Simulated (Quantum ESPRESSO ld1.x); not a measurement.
Species: neutral americium. Configuration: [Rn] 5f7 7s2. Method: non-relativistic Kohn-Sham, LDA (Slater exchange, Perdew-Zunger correlation), spin-polarised, spherical densities, point nucleus; open shells are filled with parallel spins first; relativity is left out, which matters for an element this heavy; computed with ld1.x of Quantum ESPRESSO 7.5.

Normalised radial functions P(r) = r R(r), r in bohr:

```
   r/bohr * 6p up, o 5f up, + 7s up (the largest magnitude, 0.984, reaches the edge; | marks zero, & curves that meet)
0.0005283                             &
0.0007334                             &
 0.001018                             &
 0.001402                             &
 0.001946                             &
 0.002702                             &+
  0.00375                             &+
 0.005206                             &+
 0.007227                             o&
 0.009953                             o&
  0.01382                             o+*
  0.01918                             &  *
  0.02663                            +o   *
  0.03696                            +o   *
  0.05131                            +|o*
  0.07066                            *+ o
  0.09809                        *    | +  o
   0.1362                        *    | +       o
    0.189                             + *          o
   0.2624                          +  |       *    o
   0.3643                            +|  *o
   0.5016                   o*        |  +
   0.6964      o           *          |  +
   0.9667  o                       +  |    *
    1.342       o              +      |                    *
    1.863                o           +|                      *
    2.565                       o     |       +     *
    3.561                           o |    *        +
    4.944                            o|*           +
    6.863                             &       +
    9.527                             &  +
    13.23                             &
```

6p up: eigenvalue -22.375 eV, 4 radial nodes at r = 0.0634, 0.174, 0.394, 0.883 bohr, <r> = 1.83 bohr, 90 % of the charge inside 2.66 bohr. 5f up: eigenvalue -10.779 eV, 1 radial node at r = 0.401 bohr, <r> = 1.19 bohr, 90 % of the charge inside 1.90 bohr. 7s up: eigenvalue -3.451 eV, 6 radial nodes at r = 0.0202, 0.0744, 0.182, 0.390, 0.821, 1.94 bohr, <r> = 4.66 bohr, 90 % of the charge inside 6.83 bohr.

Run time: the run behind this took 1.8 s of wall time on one thread of Intel Xeon at 2.6 GHz. The host was shared with other jobs.
